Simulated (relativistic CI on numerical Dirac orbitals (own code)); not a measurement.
Electric-dipole transitions in Mt XXXII

Calculated at this level of theory: Dirac-Coulomb-Breit CI, separate exchange-only KLI orbitals for each configuration, model QED, unscaled Slater integrals (own radial code, finite nucleus).

Configuration list (outside the closed core [Kr] 4d10 4f14): 5s²5p⁶5d¹⁰, 5s²5p⁶5d⁹5f, 5s²5p⁶5d⁹6s, 5s²5p⁶5d⁹5g, 5s²5p⁵5d¹⁰5f, 5s²5p⁶5d⁹6p, 5s²5p⁵5d¹⁰5g, 5s5p⁶5d¹⁰5f, 5s²5p⁶5d⁹6d, 5s²5p⁵5d¹⁰6s, 5s²5p⁶5d⁹7s, 5s²5p⁶5d⁹6f, 5s5p⁶5d¹⁰5g, 5s²5p⁵5d¹⁰6p, 5s²5p⁶5d⁹7p, 5s²5p⁶5d⁹6g, 5s²5p⁶5d⁹7d, 5p⁶5d¹⁰5f², 5p⁶5d⁹5f³, 5p⁶5d⁹5f²6s, 5p⁶5d⁹5f²5g, 5p⁵5d¹⁰5f³, 5p⁶5d⁹5f²6p, 5p⁵5d¹⁰5f²5g. Double excitations out of closed p, d and f shells are left out; levels of such configurations are missing from the list, as are those of other unlisted configurations, and high levels can miss mixing partners. These lack a partner that the ground configuration has and come out too high: 5s²5p⁶5d⁹6d, 5s²5p⁵5d¹⁰6s, 5s²5p⁶5d⁹7s, 5s²5p⁶5d⁹6f, 5s²5p⁵5d¹⁰6p.

```
λ vac (Å)                  Lower                    Upper   A (s⁻¹)  E lower (eV)  E upper (eV)
   29.951     5s²5p⁶5d¹⁰ ¹S0 [1]   5s²5p⁵5d¹⁰6s ¹P°1 [63]  3.43e+12         0.000       413.957
   34.169  5s²5p⁶5d⁹5f ³H°5 [20]   5s²5p⁵5d¹⁰5f ³G4 [128]  4.50e+12       227.267       590.125
   34.171  5s²5p⁶5d⁹5f ³H°4 [16]   5s²5p⁵5d¹⁰5f ³G3 [124]  4.68e+12       218.458       581.292
   36.851     5s²5p⁶5d¹⁰ ¹S0 [1]    5s²5p⁶5d⁹6p ¹P°1 [32]  2.19e+12         0.000       336.447
   42.154     5s²5p⁶5d¹⁰ ¹S0 [1]    5s²5p⁶5d⁹6p ³D°1 [29]  2.67e+12         0.000       294.120
   48.738     5s²5p⁶5d¹⁰ ¹S0 [1]    5s²5p⁶5d⁹5f ¹P°1 [25]  9.90e+12         0.000       254.388
   56.379   5s²5p⁶5d⁹5f ³H°5 [4]     5s²5p⁶5d⁹6d ³G4 [59]  4.13e+11       188.525       408.438
   56.994   5s²5p⁶5d⁹5f ³P°0 [2]     5s²5p⁶5d⁹5g ³D1 [52]  1.20e+12       182.923       400.462
   57.565   5s²5p⁶5d⁹5f ³P°1 [3]     5s²5p⁶5d⁹5g ³F2 [53]  8.94e+11       185.406       400.787
   57.652   5s²5p⁶5d⁹5f ³P°1 [3]     5s²5p⁶5d⁹5g ³D1 [52]  1.56e+12       185.406       400.462
   58.537   5s²5p⁶5d⁹5f ³D°2 [5]     5s²5p⁶5d⁹5g ³F2 [53]  1.28e+12       188.982       400.787
   58.646   5s²5p⁶5d⁹5f ³D°2 [5]     5s²5p⁶5d⁹5g ³G3 [51]  8.36e+11       188.982       400.394
   59.237   5s²5p⁶5d⁹5f ¹D°2 [9]    5s²5p⁵5d¹⁰5f ¹D2 [57]  9.83e+11       195.318       404.621
   59.252   5s²5p⁶5d⁹5f ³F°3 [6]     5s²5p⁶5d⁹5g ³G3 [51]  1.01e+12       191.144       400.394
   59.305   5s²5p⁶5d⁹5f ¹D°2 [9]    5s²5p⁵5d¹⁰5f ³D3 [56]  1.22e+12       195.318       404.381
   59.391   5s²5p⁶5d⁹5f ³G°4 [7]     5s²5p⁶5d⁹5g ³G3 [51]  6.24e+11       191.635       400.394
   59.528   5s²5p⁶5d⁹5f ³F°3 [6]     5s²5p⁶5d⁹5g ³G4 [50]  8.02e+11       191.144       399.424
   59.668   5s²5p⁶5d⁹5f ³G°4 [7]     5s²5p⁶5d⁹5g ³G4 [50]  5.65e+11       191.635       399.424
   59.805   5s²5p⁶5d⁹5f ³H°6 [8]     5s²5p⁶5d⁹5g ³G5 [54]  5.77e+11       194.281       401.595
   60.254  5s²5p⁶5d⁹5f ³F°4 [10]    5s²5p⁵5d¹⁰5f ³F4 [55]  9.09e+11       198.233       404.003
   60.392  5s²5p⁶5d⁹5f ³H°4 [16]     5s²5p⁶5d⁹5g ³I5 [70]  1.37e+12       218.458       423.757
   60.402   5s²5p⁶5d⁹5f ³G°4 [7]     5s²5p⁶5d⁹5g ¹H5 [47]  1.05e+12       191.635       396.902
   60.525   5s²5p⁶5d⁹5f ³H°5 [4]     5s²5p⁶5d⁹5g ³I6 [46]  1.34e+12       188.525       393.373
   60.547  5s²5p⁶5d⁹5f ³G°3 [18]     5s²5p⁶5d⁹5g ³H4 [75]  1.02e+12       224.199       428.973
   60.686  5s²5p⁶5d⁹5f ³G°5 [11]    5s²5p⁵5d¹⁰5f ³F4 [55]  6.72e+11       199.697       404.003
   60.853  5s²5p⁶5d⁹5f ³D°3 [12]    5s²5p⁵5d¹⁰5f ³D3 [56]  9.65e+11       200.637       404.381
   60.966  5s²5p⁶5d⁹5f ³D°3 [12]    5s²5p⁵5d¹⁰5f ³F4 [55]  8.50e+11       200.637       404.003
   60.967  5s²5p⁶5d⁹5f ³F°4 [10]     5s²5p⁶5d⁹5g ³G5 [54]  8.80e+11       198.233       401.595
   61.409  5s²5p⁶5d⁹5f ³G°5 [11]     5s²5p⁶5d⁹5g ³G5 [54]  5.50e+11       199.697       401.595
   61.965   5s²5p⁶5d⁹6s ³D3 [14]   5s²5p⁵5d¹⁰6s ³P°2 [62]  1.60e+12       211.906       411.994
   62.084   5s²5p⁶5d⁹5g ³I7 [44]  5s²5p⁵5d¹⁰5g ³H°6 [130]  1.24e+12       393.006       592.710
   62.313  5s²5p⁶5d⁹5f ³G°4 [22]     5s²5p⁶5d⁹5g ³H5 [76]  1.26e+12       230.086       429.055
   62.390   5s²5p⁶5d⁹5f ³H°6 [8]     5s²5p⁶5d⁹5g ³I7 [44]  1.28e+12       194.281       393.006
   62.540  5s²5p⁶5d⁹5f ³H°5 [20]     5s²5p⁶5d⁹5g ³I6 [71]  1.30e+12       227.267       425.515
   62.545  5s²5p⁶5d⁹5f ³F°3 [21]     5s²5p⁶5d⁹5g ³G4 [74]  9.82e+11       229.550       427.783
   62.550  5s²5p⁶5d⁹5f ³G°5 [11]     5s²5p⁶5d⁹5g ³H6 [48]  1.18e+12       199.697       397.914
   63.028   5s²5p⁶5d⁹5f ³H°5 [4]    5s²5p⁵5d¹⁰5f ³G4 [41]  7.86e+11       188.525       385.238
   63.815   5s²5p⁶5d⁹5f ³H°6 [8]    5s²5p⁵5d¹⁰5f ³G5 [43]  5.99e+11       194.281       388.567
   83.843  5s²5p⁶5d⁹6p ³F°2 [28]     5s²5p⁶5d⁹6d ³G3 [79]  7.58e+11       291.396       439.273
   84.177  5s²5p⁶5d⁹6p ³F°3 [27]     5s²5p⁶5d⁹6d ³G4 [59]  7.54e+11       261.148       408.438
   100.20   5s²5p⁶5d⁹6s ³D3 [14]    5s²5p⁶5d⁹6p ³F°4 [30]  4.20e+11       211.906       335.646
   122.63   5s²5p⁶5d⁹6d ³G4 [59]    5s²5p⁶5d⁹6f ³H°5 [91]  4.29e+11       408.438       509.539
   134.82   5s²5p⁶5d⁹6d ³G5 [65]    5s²5p⁶5d⁹6f ³H°6 [96]  3.61e+11       420.759       512.722
   143.71  5s²5p⁶5d⁹6f ³H°6 [96]    5s²5p⁶5d⁹6g ³I7 [139]  3.58e+11       512.722       598.997
   145.67  5s²5p⁶5d⁹6p ³F°4 [30]     5s²5p⁶5d⁹6d ³G5 [65]  2.32e+11       335.646       420.759
```

Terms are leading LS components. Brackets give the number of a level in order of energy, since labels repeat. The list gives strong lines, with weight on those to low levels, without lines whose two gauges differ by over a factor of 2.5, among the lowest 195 of 4126 levels, so that lines to higher ones, which can be the strongest, are missing. Levels whose partners in the same complex of configurations lie outside the list can be far off, and so can their lines. Rates are taken at the computed energies, electric ones in the length gauge.

At this charge energies of transitions that change n are usually good to better than 1 %, and those within a shell (Δn = 0) to a few per cent.

LS names give the leading component of a level, which can be under half, so a name can repeat, a term be missing and a line seem to break the LS rules.

Time and hardware: the run behind this took 6.3 s of wall time on one thread of Intel Xeon Platinum 8375C (Ice Lake). The host was shared with other jobs.
